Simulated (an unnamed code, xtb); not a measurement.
## C4H7NSSi: which of two isomers lies lower

We compare I, `Nc1cscc1[SiH3]`, a singlet, with II, `Nc1csc([SiH3])c1`, a singlet. Both are isolated molecules in the gas phase, relaxed with PBE-D3(BJ)/def2-SVP; the shapes shown needn't be the lowest conformers.

I (Å):

```xyz
14

C     0.7536   -0.4888   -1.1198
C     1.0361   -1.7375   -1.6611
C     0.1715   -0.1517   -3.3668
C     0.2444    0.4379   -2.1128
N     0.8619   -0.1407    0.2286
S     0.6823   -1.8003   -3.3590
Si   -0.3264    2.1842   -1.7531
H     1.1911    0.8164    0.3860
H     1.3970   -0.8015    0.7952
H     1.4359   -2.6200   -1.1476
H    -0.1735    0.3051   -4.3031
H    -1.6231    2.2121   -0.9889
H     0.6977    2.9095   -0.9121
H    -0.5028    2.9257   -3.0488
```

II (Å):

```yaml
atoms:
  - { symbol: C, position_ang: [-0.7076, 0.8744, -2.2892] }
  - { symbol: C, position_ang: [-1.1675, -0.4318, -2.4404] }
  - { symbol: C, position_ang: [1.0453, -0.3479, -1.2552] }
  - { symbol: C, position_ang: [0.5580, 0.9055, -1.6080] }
  - { symbol: N, position_ang: [-1.3328, 2.0193, -2.7838] }
  - { symbol: S, position_ang: [-0.0614, -1.5861, -1.7727] }
  - { symbol: Si, position_ang: [2.6488, -0.7257, -0.3683] }
  - { symbol: H, position_ang: [-2.3313, 1.9143, -2.9719] }
  - { symbol: H, position_ang: [-1.1498, 2.8664, -2.2422] }
  - { symbol: H, position_ang: [-2.0955, -0.7666, -2.9194] }
  - { symbol: H, position_ang: [2.4094, -1.4718, 0.9172] }
  - { symbol: H, position_ang: [3.3141, 0.5875, -0.0610] }
  - { symbol: H, position_ang: [3.5720, -1.5610, -1.2147] }
  - { symbol: H, position_ang: [1.0990, 1.8388, -1.3911] }
```

Question: Which of the two would you expect CCSD(T)/def2-SVP + ΔMP2/def2-TZVPP electronic energies to favour?

Answer: Too close to call at this level: CCSD(T)/def2-SVP + ΔMP2/def2-TZVPP gives E(II) − E(I) = −0.25 kcal/mol.

The same difference at several levels:

```
                             level             geometry  E(II) − E(I) (kcal/mol)  departure from the last row (kcal/mol)  job, with rough time for the two
                          GFN2-xTB             GFN2-xTB                     +0.91                                   +1.17                      optimisation
                         HF/STO-3G             GFN2-xTB                     −0.44                                   −0.19              single point, 0.92 s
                r2SCAN-D4/def2-SVP             GFN2-xTB                     −0.48                                   −0.23               single point, 6.9 s
               PBE-D3(BJ)/def2-SVP  PBE-D3(BJ)/def2-SVP                     −0.02                                   +0.23                optimisation, 41 s
                       HF/def2-SVP  PBE-D3(BJ)/def2-SVP                     −0.59                                   −0.34           part of the CCSD(T) run
                      MP2/def2-SVP  PBE-D3(BJ)/def2-SVP                     −0.37                                   −0.12           part of the CCSD(T) run
                  CCSD(T)/def2-SVP  PBE-D3(BJ)/def2-SVP                     −0.02                                   +0.24                      single point
CCSD(T)/def2-SVP + ΔMP2/def2-TZVPP  PBE-D3(BJ)/def2-SVP                     −0.25                                                        single point, 97 s
```

As drawn, both hold the same kinds of bond in the same numbers.

The largest departure from CCSD(T)/def2-SVP + ΔMP2/def2-TZVPP is that of GFN2-xTB, 1.17 kcal/mol. The last row adds to CCSD(T) the change of the MP2 difference between the two basis sets, here −0.24 kcal/mol.

With thermal terms from frequencies at re-optimised GFN2-xTB minima (ideal gas, soft modes damped towards free rotors, one conformer each, 298.15 K, 1 atm): the zero-point term adds −0.05 kcal/mol; ΔH is −0.20 and ΔG −0.52 kcal/mol.

The correlated steps freeze 15 core orbitals. Run with the unnamed code, xtb 6.7.1; the last row on 2 threads of Intel(R) Xeon(R) Platinum 8488C (Sapphire Rapids) on a shared host.
